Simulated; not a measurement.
All-electron atom: Ru IV in [Kr] 4d5 (the NIST ground configuration).

Method: scalar-relativistic Kohn-Sham, BLYP, spin-polarised, spherical densities, point nucleus; open shells are filled with parallel spins first (spin-orbit coupling, left out, can overturn this in heavy ions); computed with a radial shooting solver on a logarithmic mesh with Libxc functionals.

Energy parts (Ry):
total: -9058.84169
kinetic: 9368.50039
electron-nucleus: -21747.35256
Hartree: 3586.13595
exchange-correlation: -266.12547

Orbitals (lengths in bohr, moments of r in powers of bohr; r(max) is where P^2 peaks):
orbital  occ.  eigenvalue (Ry)   r(max)
1s up       1        -1615.249  0.02172
1s down     1        -1615.250  0.02172
2s up       1        -234.4831   0.1229
2s down     1        -234.4238   0.1229
2p up       3        -210.2930  0.09822
2p down     3        -210.2481  0.09821
3s up       1        -43.39692   0.3616
3s down     1        -43.36571   0.3616
3p up       3        -35.45451   0.3548
3p down     3        -35.41919   0.3549
3d up       5        -22.67632   0.3008
3d down     5        -22.62187   0.3010
4s up       1         -8.24683   0.9133
4s down     1         -7.97761   0.9088
4p up       3         -6.02042   0.9791
4p down     3         -5.73916   0.9740
4d up       5         -2.83425    1.169
4d down     0         -2.56754    1.169
5s up       0         -2.16268    2.274
5s down     0         -2.05939    2.340
5p up       0         -1.65156    2.622

The highest occupied level is 4d up at -38.562 eV. Spin moment in Bohr magnetons: 5. Summed over all electrons, <r^2> = 26.22 bohr^2, which gives a Langevin (diamagnetic) susceptibility term of -20.8 x 10^-6 cm^3/mol. The density falls to 0.001 e/bohr^3 at r = 3.20 bohr.

Time and hardware: the run behind this took 0.27 s of wall time on one thread (processor not recorded).
